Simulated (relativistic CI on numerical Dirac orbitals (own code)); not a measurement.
**U³³⁺: sensitivity of the levels to the model**

Base calculation: Dirac-Coulomb-Breit CI, KLI orbitals optimised for each configuration, model QED, unscaled Slater integrals.

Configurations in the expansion (outside the closed core [Ar] 3d10): 4s2 4p6 4d10 4f13, 4s2 4p6 4d10 4f12 5s, 4s2 4p6 4d9 4f14, 4s2 4p6 4d10 4f11 5s2, 4s2 4p6 4d10 4f12 5p, 4s2 4p6 4d10 4f11 5s 5p, 4s2 4p5 4d10 4f14, 4s2 4p6 4d10 4f12 5d, 4s2 4p6 4d10 4f11 5p2, 4s2 4p6 4d10 4f11 5s 5d, 4s2 4p6 4d9 4f12 5s2, 4s 4p6 4d10 4f14, 4s2 4p6 4d10 4f12 6s, 4s2 4p6 4d9 4f13 5p, 4s2 4p6 4d8 4f14 5s, 4s2 4p6 4d10 4f12 5g. Levels of other configurations are missing.

The lowest level and the first level of each name with at least 55 % of one term (blank where a level has no safe partner in the second run):

| Level | Base (cm⁻¹) | Shift (cm⁻¹) |
| --- | --- | --- |
| 4s2 4p6 4d10 4f13 2F°_7/2 | 0 | 0 |
| 4s2 4p6 4d10 4f13 2F°_5/2 | 92471 | +3047 |
| 4s2 4p6 4d10 4f12 5s 4H_13/2 | 1373430 | -6840 |
| 4s2 4p6 4d10 4f12 5s 2H_11/2 | 1386064 | -7051 |
| 4s2 4p6 4d10 4f12 5s 4F_9/2 | 1388782 | -8194 |
| 4s2 4p6 4d10 4f12 5s 4H_9/2 | 1466687 | -4495 |
| 4s2 4p6 4d10 4f12 5s 4H_11/2 | 1467578 | -4273 |
| 4s2 4p6 4d10 4f12 5s 4F_7/2 | 1478981 | -5111 |
| 4s2 4p6 4d10 4f12 5s 4F_5/2 | 1487748 | -5637 |
| 4s2 4p6 4d10 4f12 5s 2F_7/2 | 1489875 | -5108 |
| 4s2 4p6 4d10 4f12 5s 4P_1/2 | 1504749 | -10008 |
| 4s2 4p6 4d10 4f12 5s 4P_5/2 | 1525451 | -5656 |
| 4s2 4p6 4d10 4f12 5s 2I_13/2 | 1540532 | -3137 |
| 4s2 4p6 4d10 4f12 5s 2I_11/2 | 1541064 | -3395 |

At this charge energies of transitions that change n are usually good to better than 1 %, and those within a shell (Δn = 0) to a few per cent. Terms inside the open d or f shell come out too wide with unscaled integrals, by 10 to 20 % near the neutral atom and by less at high charge.

(1) One thing was changed in a second run, which moved the levels as shown. Which?
A. QED terms removed
B. Breit term removed
C. one mean potential for all configurations
D. configuration mixing switched off

Answers

(1) B. Breit term removed. The Breit term mainly narrows fine-structure intervals, so removing it widens them.

LS names give the leading component of a level, which can be under half, so a name can repeat, a term be missing and a line seem to break the LS rules.

Timing: of two timed runs behind this, the shorter took 1.8 s of wall time and the longer 2 s, on one thread (processor not recorded).
